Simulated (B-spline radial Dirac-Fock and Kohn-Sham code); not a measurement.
Elastic and transport cross sections of livermorium for electrons

These are calculated numbers from a radial atomic solver; the model is relativistic (Dirac) partial waves in the static field of the Dirac-Fock atom with Furness-McCarthy exchange, without polarisation or absorption potentials. σ_tr1 and σ_tr2 weight the cross section with 1 − P₁ and 1 − P₂ of cos θ; "backward" is the share scattered beyond 90°.

| energy (eV) | σ (a₀²) | σ_tr1 (a₀²) | σ_tr2 (a₀²) | σ/σ_tr1 | backward (%) |
| --- | --- | --- | --- | --- | --- |
| 12700 | 4.02 | 0.183 | 0.279 | 22.0 | 1.3 |
| 12800 | 4.00 | 0.181 | 0.277 | 22.1 | 1.3 |
| 13800 | 3.84 | 0.163 | 0.254 | 23.5 | 1.2 |
| 14500 | ? | ? | ? | ? | ? |
| 19700 | 3.17 | 0.0996 | 0.165 | 31.8 | 0.80 |
| 20000 | 3.15 | 0.0975 | 0.162 | 32.2 | 0.79 |
| 25100 | 2.77 | 0.0708 | 0.121 | 39.2 | 0.64 |
| 27000 | 2.66 | 0.0639 | 0.110 | 41.7 | 0.59 |
| 28000 | 2.61 | 0.0607 | 0.105 | 43.0 | 0.58 |
| 30000 | 2.51 | 0.0550 | 0.0962 | 45.6 | 0.54 |

Q: Fill in the row for 14.5 keV.

A: σ = 3.74 a₀², σ_tr1 = 0.153 a₀², σ_tr2 = 0.239 a₀², σ/σ_tr1 = 24.5, backward 1.1 %. The ratio σ/σ_tr1 is roughly the number of elastic collisions that randomise the direction.
